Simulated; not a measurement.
Reactions of `CCCCCCCBr`.

Program: an electronic-structure code. Geometries: PBE0-D4/def2-TZVP. ΔE: electronic, gas phase. CCSD(T)/CBS adds triple-zeta CCSD(T) − MP2 to the extrapolated MP2 energy (def2 sets, frozen cores). This one scheme is used for every species. Functionals use def2-TZVPP. B3LYP here is the variant with VWN-RPA as its local correlation; programs differ in this. For Br outer-core shells are correlated without core-valence functions, which leaves a few kJ/mol of doubt a bond. Scalar relativity is left out up to krypton. Each species was taken in one conformer, which may not be the lowest.

```csv
reaction,CCSD(T)/CBS(def2) (kJ/mol)
`CCCCCCCBr` + SiH₄ → `[SiH3]CCBr` + `CCCCC`,-26
`CCCCCCCBr` + HBr → `BrCBr` + `CCCCCC`,?
`CCCCCCCBr` + `CC` → `CCCCCCCC` + `CBr`,11
`CCCCCCCBr` + CH₃NH₂ → `CCCNC` + `CCCCBr`,22
`CCCCCCCBr` + `CCC` → `CCCCCCCCC` + `CBr`,21
`CCCCCCCBr` + H₂ → `CCCCC` + `CCBr`,-55
`CCCCCCCBr` + `[AlH3]` → `[AlH2][CH2]CBr` + `CCCCC`,?
`CCCCCCCBr` + `CC(C)N` → `CCCCNC(C)C` + `CCCBr`,33
```

(1) Fill in the missing values. (Estimate.)

Largest T1 diagnostic: 0.011, for SiH₄.

Results:

(1) The calculation gave: `CCCCCCCBr` + HBr → `BrCBr` + `CCCCCC`: +43.8 kJ/mol; `CCCCCCCBr` + `[AlH3]` → `[AlH2][CH2]CBr` + `CCCCC`: -30.2 kJ/mol.

Wall-clock times of runs on species here: CCSD(T)/def2-TZVPP single point (22 runs), 0.1 s to 5.9 min each. They ran on 2 to 6 threads of various AMD EPYC, Arm Neoverse and Intel Xeon processors (where recorded), plus one NVIDIA H100 GPU for 7 of the runs. Some shared hosts and GPUs; development build.
